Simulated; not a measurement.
Consider the ligand exchange at the Sn–C bond: `[CH3][SnH2][F]` + `OC(F)(F)F` → `[F][SnH2][O]C(F)(F)F` + CH₄.

Isolated molecules relaxed with PBE0-D4/def2-TZVP; ΔE leaves out vibrations. CCSD(T)/CBS is the MP2 limit (def2-TZVPP, def2-QZVPP) plus CCSD(T) − MP2 in def2-TZVPP, frozen cores. This one scheme is used for every species. Functionals use def2-TZVPP. def2 core potentials past Kr. For Sn outer-core shells are correlated without core-valence functions, which leaves a few kJ/mol of doubt a bond. Each species was taken in one conformer, which may not be the lowest.

```csv
level,ΔE (eV)
r2SCAN-D4,-0.63
ωB97X-V,-0.62
MP2/def2-QZVPP,-0.57
CCSD/CBS(def2),-0.57
```

(1) What does CCSD(T)/CBS give? (An estimate is asked.)

Largest T1 diagnostic among the species: 0.013.

## Answers

(1) The program gave: -0.58 eV. The listed levels differ from it by -0.05, -0.04, 0.01, 0.01 eV.

The D4 term adds −0.04 eV with B3LYP and −0.02 eV with PBE0; it sums over pairs of atoms, weighted by their polarisabilities, and B3LYP, whose exchange is more repulsive, gets the larger term. From PBE to PBE0 (25 % exact exchange), in def2-TZVPP and without D4, ΔE moves by +0.03 eV. In def2-TZVPP, CCSD(T) changes the Hartree–Fock value by +0.07 eV (the triples alone add −0.01 eV) and MP2 changes it by +0.07 eV.

B3LYP here is the variant with VWN-RPA as its local correlation; programs differ in this.

CCSD(T)/CBS has its own doubt, a few kJ/mol and more with outer-core shells, so smaller differences from it don't rank the levels.

Wall times of runs on species here (5 to 9 atoms): PBE0-D4/def2-TZVPP single point (4 runs), 0.25 to 6.5 s each; PBE0-D4/def2-TZVP vibrational analysis (3 runs), 1.7 to 89 s each. They ran on 2 threads of AMD EPYC 7R13 (where recorded). Some hosts were shared, so the times are rough. The program was a development build.
